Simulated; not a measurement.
One composition, many first guesses: C2H11NSi2, drawn as C[SiH2][SiH2]CN. Multiplicity 1 throughout.

Atoms are numbered as in this geometry, which each start damages in one way:

```xyz
16

C     -2.8039     0.5018    -0.1675
Si    -1.1062    -0.0312    -0.7292
Si     0.2825    -0.0361     1.0201
C      1.9854    -0.5984     0.4847
N      2.5654     0.3691    -0.4387
H     -3.4957     0.5047    -1.0346
H     -3.1772    -0.2049     0.6018
H     -2.7466     1.5222     0.2640
H     -0.6088     0.9062    -1.7467
H     -1.1786    -1.3847    -1.2985
H      0.3653     1.3183     1.5862
H     -0.2357    -0.9606     2.0389
H      2.6250    -0.6794     1.3892
H      1.9114    -1.5977     0.0030
H      3.5540     0.0807    -0.6196
H      2.0638     0.2899    -1.3531
```
Charge 0, spin multiplicity 1.

The numbers are results of PBE/def2-TZVP, restricted, not measurements.

|  | start | first stationary point | final structure | point group | ΔE (kcal/mol) |
|---|---|---|---|---|---|
| A | positions of C1 and Si2 exchanged | minimum | NC[SiH2]C[SiH3] | C1 | 1.9 |
| B | bond Si3-H11 stretched by 0.5 A | minimum | same bonds | C1 | 0.0 |
| C | all coordinates scaled by 0.85 | minimum | same bonds | C1 | 0.0 |
| D | all coordinates scaled by 1.20 | minimum | same bonds | C1 | 0.0 |
| E | positions of C1 and Si3 exchanged | minimum | NCC[SiH2][SiH3] | C1 | 6.8 |

ΔE is the electronic energy of the final structure above the lowest one found. Bonds are judged by distance (1.2 times the sum of covalent radii, 1.32 for bridging hydrogen, 1.5 where pieces are held stiffly; atoms across a flat four-ring of two O, N, S or halogen bridges, and doubly bridged s-block atoms, are not joined). An optimiser finds the nearest stationary point, so a lower structure may exist.
